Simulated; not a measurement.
Nudged elastic band run: BFH₄O₂

Input file:

```yaml
crystal:
  periodic: [false, false, false]
  atoms:
    - { symbol: B, position_ang: [-0.05091, -0.32073, -0.009521] }
    - { symbol: O, position_ang: [-0.13876, -0.134907, 1.351635] }
    - { symbol: H, position_ang: [-0.982839, -0.380329, 1.748857] }
    - { symbol: H, position_ang: [1.001696, -0.060119, -0.526992] }
    - { symbol: O, position_ang: [-1.053248, -0.78746, -0.783013] }
    - { symbol: H, position_ang: [-1.888888, -0.963457, -0.337397] }
    - { symbol: F, position_ang: [-0.109956, 2.490362, 1.161732] }
    - { symbol: H, position_ang: [0.048507, 1.612338, 1.436298] }
basis:
  gaussian: { orbitals: def2-SVP }
hamiltonian:
  xc: pbe0
neb:
  order_check: false
  images: 5
  f_tol: 0.03
  max_iterations: 60
  final_atoms:
    - { symbol: B, position_ang: [-0.19780823, 0.39997536, -0.19747891] }
    - { symbol: O, position_ang: [-0.02180452, 0.00274072, 1.83118532] }
    - { symbol: H, position_ang: [-0.96214334, -0.17181338, 1.97581892] }
    - { symbol: H, position_ang: [0.85366304, -0.08425273, -0.55112049] }
    - { symbol: O, position_ang: [-1.40150635, -0.21709687, -0.41536457] }
    - { symbol: H, position_ang: [-1.28833053, -1.11096078, -0.74857] }
    - { symbol: F, position_ang: [-0.26141348, 1.73360875, -0.00892986] }
    - { symbol: H, position_ang: [0.10494541, 0.90349693, 2.15605859] }
  initial_path:
    images:
      - { positions_ang: [[-0.05091, -0.32073, -0.009521], [-0.13876, -0.134907, 1.351635], [-0.982839, -0.380329, 1.748857], [1.001696, -0.060119, -0.526992], [-1.053248, -0.78746, -0.783013], [-1.888888, -0.963457, -0.337397], [-0.109956, 2.490362, 1.161732], [0.048507, 1.612338, 1.436298]] }
      - { positions_ang: [[-0.02937789, -0.21693067, -0.00148307], [-0.09755948, -0.06727134, 1.49197548], [-0.96218702, -0.32923644, 1.86865327], [1.0188981, -0.04099831, -0.53942622], [-1.10053409, -0.55133296, -0.75799152], [-1.8197966, -0.95282325, -0.38149906], [-0.15479957, 2.16968749, 0.92584866], [-0.02904146, 1.44460349, 1.43552145]] }
      - { positions_ang: [[-0.00784577, -0.11313134, 0.00655487], [-0.05635895, 0.00036432, 1.63231596], [-0.94153504, -0.27814388, 1.98844954], [1.0361002, -0.02187763, -0.55186044], [-1.14782018, -0.31520593, -0.73297004], [-1.7507052, -0.9421895, -0.42560112], [-0.19964314, 1.84901299, 0.68996532], [-0.10658992, 1.27686898, 1.4347449]] }
      - { positions_ang: [[0.01368634, -0.00933202, 0.0145928], [-0.01515843, 0.06799998, 1.77265643], [-0.92088306, -0.22705132, 2.10824582], [1.0533023, -0.00275694, -0.56429465], [-1.19510627, -0.07907889, -0.70794855], [-1.6816138, -0.93155575, -0.46970318], [-0.24448671, 1.52833848, 0.45408197], [-0.18413839, 1.10913446, 1.43396836]] }
      - { positions_ang: [[-0.05681185, 0.12710378, -0.05609777], [-0.01737379, 0.04624689, 1.79216606], [-0.93463649, -0.20863867, 2.06410352], [0.98675588, -0.0299222, -0.55990327], [-1.2639063, -0.12508489, -0.61042056], [-1.55051937, -0.99135743, -0.56265878], [-0.25012896, 1.5967619, 0.2997447], [-0.08777712, 1.04058862, 1.6746651]] }
      - { positions_ang: [[-0.12731004, 0.26353957, -0.12678834], [-0.01958915, 0.02449381, 1.81167569], [-0.94838992, -0.19022603, 2.01996122], [0.92020946, -0.05708746, -0.55551188], [-1.33270632, -0.17109088, -0.51289257], [-1.41942495, -1.05115911, -0.65561439], [-0.25577122, 1.66518532, 0.14540742], [0.00858415, 0.97204278, 1.91536184]] }
      - { positions_ang: [[-0.19780823, 0.39997536, -0.19747891], [-0.02180452, 0.00274072, 1.83118532], [-0.96214334, -0.17181338, 1.97581892], [0.85366304, -0.08425273, -0.55112049], [-1.40150635, -0.21709687, -0.41536457], [-1.28833053, -1.11096078, -0.74857], [-0.26141348, 1.73360875, -0.00892986], [0.10494541, 0.90349693, 2.15605859]] }
```

Launched with:

```bash
$ dft run input.yaml --threads 1 --pin off --max-ram 2048MiB --backend cpu --events-out ev --progress --plain --runs-dir out
```

Output, in part (warnings, iteration lines, the closing report on the highest movable image, with atoms numbered from 0):

```
NEB end point (image 0): max|allowed force component| = 2.341e-2 eV/Å (the criterion of neb.relax_end_points is 1.000e-2)
NEB end point (image 6): max|allowed force component| = 3.068e-2 eV/Å (the criterion of neb.relax_end_points is 1.000e-2)
NEB iter   1: max|band force component| = 4.576e0 eV/Å  barrier→ = 2.3941 eV  barrier← = 2.6838 eV  Δτ_max = 0.1986 Å  (170 SCF iters)
NEB iter   2: max|band force component| = 1.801e0 eV/Å  barrier→ = 1.0423 eV  barrier← = 1.3320 eV  Δτ_max = 0.1948 Å  (154 SCF iters)
NEB iter   3: max|band force component| = 1.187e0 eV/Å  barrier→ = 0.8794 eV  barrier← = 1.1691 eV  Δτ_max = 0.0617 Å  (149 SCF iters)
NEB iter   4: max|band force component| = 8.507e-1 eV/Å  barrier→ = 0.8278 eV  barrier← = 1.1175 eV  Δτ_max = 0.0695 Å  (147 SCF iters)
NEB iter   5: max|band force component| = 6.160e-1 eV/Å  barrier→ = 0.7730 eV  barrier← = 1.0627 eV  CI = image 3  Δτ_max = 0.1961 Å  (147 SCF iters)
NEB iter   6: max|band force component| = 5.832e-1 eV/Å  barrier→ = 0.7078 eV  barrier← = 0.9975 eV  CI = image 3  Δτ_max = 0.0994 Å  (148 SCF iters)
NEB iter   7: max|band force component| = 4.016e-1 eV/Å  barrier→ = 0.7255 eV  barrier← = 1.0152 eV  CI = image 3  Δτ_max = 0.1002 Å  (145 SCF iters)
NEB iter   8: max|band force component| = 3.845e-1 eV/Å  barrier→ = 0.7157 eV  barrier← = 1.0054 eV  CI = image 3  Δτ_max = 0.0996 Å  (136 SCF iters)
NEB iter   9: max|band force component| = 3.895e-1 eV/Å  barrier→ = 0.7119 eV  barrier← = 1.0016 eV  CI = image 3  Δτ_max = 0.0971 Å  (148 SCF iters)
NEB iter  10: max|band force component| = 3.911e-1 eV/Å  barrier→ = 0.7105 eV  barrier← = 1.0002 eV  CI = image 3  Δτ_max = 0.1965 Å  (141 SCF iters)
NEB iter  11: max|band force component| = 5.599e-1 eV/Å  barrier→ = 0.7100 eV  barrier← = 0.9997 eV  CI = image 3  Δτ_max = 0.1004 Å  (138 SCF iters)
NEB iter  12: max|band force component| = 4.792e-1 eV/Å  barrier→ = 0.7098 eV  barrier← = 0.9995 eV  CI = image 3  Δτ_max = 0.0989 Å  (127 SCF iters)
NEB iter  13: max|band force component| = 4.339e-1 eV/Å  barrier→ = 0.7097 eV  barrier← = 0.9994 eV  CI = image 3  Δτ_max = 0.0500 Å  (126 SCF iters)
NEB iter  14: max|band force component| = 1.524e-1 eV/Å  barrier→ = 0.7097 eV  barrier← = 0.9994 eV  CI = image 3  Δτ_max = 0.0997 Å  (118 SCF iters)
NEB iter  15: max|band force component| = 4.492e-1 eV/Å  barrier→ = 0.7097 eV  barrier← = 0.9994 eV  CI = image 3  Δτ_max = 0.0504 Å  (115 SCF iters)
NEB iter  16: max|band force component| = 1.580e-1 eV/Å  barrier→ = 0.7097 eV  barrier← = 0.9994 eV  CI = image 3  Δτ_max = 0.0706 Å  (114 SCF iters)
NEB iter  17: max|band force component| = 1.608e-1 eV/Å  barrier→ = 0.7097 eV  barrier← = 0.9994 eV  CI = image 3  Δτ_max = 0.0270 Å  (113 SCF iters)
NEB iter  18: max|band force component| = 1.507e-1 eV/Å  barrier→ = 0.7097 eV  barrier← = 0.9994 eV  CI = image 3  Δτ_max = 0.0163 Å  (112 SCF iters)
NEB iter  19: max|band force component| = 5.496e-2 eV/Å  barrier→ = 0.7097 eV  barrier← = 0.9994 eV  CI = image 3  Δτ_max = 0.0083 Å  (111 SCF iters)
NEB iter  20: max|band force component| = 2.881e-2 eV/Å  barrier→ = 0.7097 eV  barrier← = 0.9994 eV  CI = image 3  Δτ_max = 0.0000 Å  (228 SCF iters)
Total energy: -7540.64125746 eV, -277.1134549814 hartree
Atom 0 at     0.008895     0.059297     0.079247 Å, force    -0.000096     0.000216     0.000143 eV/Å
Atom 1 at    -0.018627    -0.023568     1.601420 Å, force    -0.000106    -0.000001    -0.000009 eV/Å
Atom 2 at    -0.755243    -0.554752     1.927597 Å, force     0.000066    -0.000110    -0.000035 eV/Å
Atom 3 at     1.117502     0.006660    -0.381423 Å, force     0.000025    -0.000027    -0.000070 eV/Å
Atom 4 at    -1.007209    -0.539293    -0.609944 Å, force     0.000037    -0.000153    -0.000079 eV/Å
Atom 5 at    -1.892501    -0.352104    -0.284610 Å, force     0.000028     0.000118     0.000060 eV/Å
Atom 6 at    -0.345212     1.703140     0.361503 Å, force     0.000053    -0.000225     0.000001 eV/Å
Atom 7 at    -0.282003     1.156319     1.347808 Å, force    -0.000008     0.000181    -0.000012 eV/Å
Dipole moment:    -0.528610    -0.141102     0.537124 e Å
```

The forces met the threshold. The profile has 2 maxima (images 3, 5) with wells between them (image 4): this band takes more than one step, which may be the mechanism or a detour left from its start path. A vibrational analysis at the climbing image gives one clearly imaginary mode, 903i cm⁻¹: a first-order saddle point. The orbitals stay closed-shell, which can raise the energy where a bond breaks towards radicals; this wasn't checked here.

Final band (atoms are numbered from 1 in the order of the input):

| image | path coordinate (Å) | energy (eV) | B1–O2 (Å) | F7–H8 (Å) | B1–F7 (Å) |
| --- | --- | --- | --- | --- | --- |
| 0 | 0.00 | 0.00 | 1.38 | 0.93 | 3.05 |
| 1 | 0.60 | 0.02 | 1.38 | 0.93 | 2.79 |
| 2 | 1.21 | 0.17 | 1.40 | 0.95 | 2.33 |
| 3 | 1.81 | 0.71 | 1.52 | 1.13 | 1.71 |
| 4 | 3.15 | -0.26 | 2.15 | 2.62 | 1.35 |
| 5 | 4.49 | -0.20 | 2.18 | 2.64 | 1.34 |
| 6 | 5.82 | -0.29 | 2.07 | 2.35 | 1.35 |

Run time: 3.1 min on 1 thread of Arm Neoverse V2 (shared host), peak memory 0.13 GiB.
